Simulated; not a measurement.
All-electron atom: Er2+ in [Xe] 4f11 5d1 (not the ground configuration).

Method: scalar-relativistic Kohn-Sham, LDA (Slater exchange, Perdew-Wang correlation), spin-unpolarised, spherical densities, finite nucleus; Fermi nuclear charge, rms radius 5.2516 fm; computed with a radial shooting solver on a logarithmic mesh with Libxc functionals.

Energy parts (eV):
total: -355812.21
kinetic: 385590.44
electron-nucleus: -871998.71
Hartree: 137905.77
exchange-correlation: -7309.71

Orbitals (lengths in bohr, moments of r in powers of bohr):
orbital,occ.,eigenvalue (eV),<r^2>
1s,2,-57331.71,0.0005687
2s,2,-9651.180,0.008847
2p,6,-8543.632,0.007191
3s,2,-2179.407,0.05816
3p,6,-1842.372,0.05851
3d,10,-1419.124,0.04878
4s,2,-446.9203,0.2914
4p,6,-335.8548,0.3302
4d,10,-186.9110,0.3936
5s,2,-70.6086,1.714
5p,6,-44.2832,2.399
4f,11,-24.1312,0.7862
5d,1,-15.4023,6.129

The highest occupied level is 5d at -15.402 eV. The density falls to 0.001 e/bohr^3 at r = 3.61 bohr.

Cost: the run behind this took 0.2 s of wall time on one thread (processor not recorded).
